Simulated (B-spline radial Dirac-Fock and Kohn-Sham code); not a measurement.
**3p3/2 emission of Md³⁺**

System: Md³⁺ in the configuration [Rn] 5f10 6d2 (not the ground configuration).

Input of the calculation (task.json; shells as n, l, electrons):

```json
{"items": [{
  "Z": 101,
  "q": 3,
  "cfg": [[1, 0, 2], [2, 0, 2], [2, 1, 6], [3, 0, 2], [3, 1, 6], [3, 2, 10], [4, 0, 2], [4, 1, 6], [4, 2, 10], [4, 3, 14], [5, 0, 2], [5, 1, 6], [5, 2, 10], [5, 3, 10], [6, 0, 2], [6, 1, 6], [6, 2, 2]],
  "A": 258,
  "rrms": 5.8921,
  "do": ["binding", "quiet", "decay"],
  "holes": ["K", "L1", "L2", "L3", "M1", "M2", "M3", "M4", "M5", "N1", "N2", "N3", "N4", "N5", "N6", "N7"]
}]}
```

Command: `python xray_run.py task.json out`

Model: a relativistic independent-particle model: LDA orbitals of the hole state, radiative multipoles to third order, Auger rates from the Coulomb interaction with a continuum orbital, Dirac-Fock energies. Program: a radial finite-basis atomic code.

| line | multipole | energy (eV) | width (meV) | share (%) |
| --- | --- | --- | --- | --- |
| M3-M4 | E1 | 671.1 | 0.195 | 0.0791 |
| M3-M5 | E1 | 943.8 | 5.29 | 2.14 |
| M3-N1 | E1 | 3532.7 | 39.5 | 16.0 |
| M3-N2 | E2 | 3736.4 | 0.150 | 0.0605 |
| M3-N3 | E2 | 4134.2 | 0.129 | 0.0521 |
| M3-N4 | E1 | 4453.0 | 17.8 | 7.21 |
| Mγ (M3-N5) | E1 | 4523.2 | 130 | 52.6 |
| M3-N6 | E2 | 4944.8 | 0.395 | 0.160 |
| M3-N7 | E2 | 4963.8 | 2.36 | 0.953 |
| M3-O1 | E1 | 5088.3 | 10.6 | 4.31 |
| M3-O3 | E2 | 5277.1 | 0.0394 | 0.0160 |
| M3-O4 | E1 | 5405.7 | 4.36 | 1.77 |
| M3-O5 | E1 | 5421.2 | 32.8 | 13.3 |
| M3-P1 | E1 | 5505.6 | 2.31 | 0.934 |
| M3-O7 | E2 | 5565.4 | 0.173 | 0.0700 |
| M3-P4 | E1 | 5584.4 | 0.101 | 0.0408 |
| M3-P5 | E1 | 5585.5 | 0.748 | 0.303 |

The listed lines hold 100.0 % of the radiative rate. The radiative width is 0.247 eV in the length form and 0.246 eV in the velocity form; the two differ because the transition energies are not eigenvalue differences of the potential that gave the orbitals.
